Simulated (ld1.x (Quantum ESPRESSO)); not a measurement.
Scattering properties, ultrasoft potential for Fr (Z = 87)

```json
{
 "Element": "francium",
 "Generator": "ld1.x (Quantum ESPRESSO) 7.5",
 "Type": "ultrasoft",
 "Functional": "PBE",
 "Relativity": "scalar-relativistic",
 "Frozen core": "[Xe] 4f14 5d10",
 "Valence charge": "9",
 "Reference configuration": "6s2 6p6 6d0 7s0.5 7p0 (charge +0.5)",
 "Partial waves": "6s (bound): rcut 2.50, rcutus 2.65 bohr; 7s (bound): rcut 2.50, rcutus 2.65 bohr; 6p (bound): rcut 3.35, rcutus 3.75 bohr; 7p (bound, empty): rcut 3.35, rcutus 3.75 bohr; 6d (bound, empty): rcut 3.55, rcutus 4.85 bohr; 6d channel at 1.35 Ry: rcut 3.55, rcutus 4.85 bohr",
 "Local potential": "all-electron potential smoothed inside 2.20 bohr (lloc = -1)",
 "Core correction": "none",
 "Augmentation charge": "PSQ, inside the norm-conserving radii"
}
```

The phase is arctan(r·u′/u) with u = r·R(r), unwrapped; energies in Ry, scanned from -4 to 5 Ry. A pole is an energy at which the radial function vanishes at the test radius. The pseudo phase is shifted by a multiple of π to meet the all-electron one at the reference energy, and phase errors are pseudo minus all-electron; the curves can meet again beyond the range given. Levels narrower than the energy grid can be missing from the lists of poles.

```csv
channel,radius (bohr),reference energy (Ry),"poles, all-electron","poles, pseudo",unbroken range about the reference energy with phases within 0.05 rad,phase error 1 Ry above the reference energy (rad)
s,5.22,-0.29,"0.14, 2.38","0.14, 2.84",below 0.8,+0.031
p,5.22,-0.15,"-1.06, 0.71, 3.18","-1.06, 0.59, 2.32",-1.4 to 0.7,-0.089
d,5.22,-0.15,"0.09, 1.76, 4.49","0.09, 1.74, 3.26",below 0.6,-0.058
```

The ghost test of this file was not conclusive. Its overlap operator is not positive definite in a basis up to 400 Ry (lowest eigenvalue s -2.47, p -0.32), so the file is unfit for use: the generalised eigenproblem breaks down once the basis is large enough, and its test numbers describe a broken file.

Phases in the d channel:

```
E (Ry)  all-electron   pseudo
 -4.00         1.473    1.473
 -3.76         1.470    1.470
 -3.52         1.466    1.466
 -3.28         1.462    1.462
 -3.04         1.458    1.458
 -2.80         1.453    1.452
 -2.56         1.447    1.447
 -2.32         1.440    1.440
 -2.08         1.432    1.432
 -1.84         1.422    1.422
 -1.60         1.410    1.410
 -1.36         1.395    1.394
 -1.12         1.373    1.372
 -0.88         1.340    1.339
 -0.64         1.281    1.279
 -0.40         1.125    1.123
 -0.16        -0.394   -0.394
  0.08        -1.559   -1.563
  0.32        -1.756   -1.764
  0.56        -2.017   -2.042
  0.80        -3.311   -3.403
  1.04        -4.376   -4.383
  1.28        -4.575   -4.576
  1.52        -4.659   -4.660
  1.76        -4.712   -4.717
  2.00        -4.757   -4.771
  2.24        -4.805   -4.857
  2.48        -4.874   -5.262
  2.72        -5.028   -7.586
  2.96        -5.850   -7.779
  3.20        -7.424   -7.843
  3.44        -7.667   -7.887
  3.68        -7.749   -7.931
  3.92        -7.793   -7.995
  4.16        -7.823   -8.145
  4.40        -7.846   -9.136
  4.64        -7.867  -10.644
  4.88        -7.888  -10.835
```

The run behind this needed 4.1 s on one thread (processor not recorded).
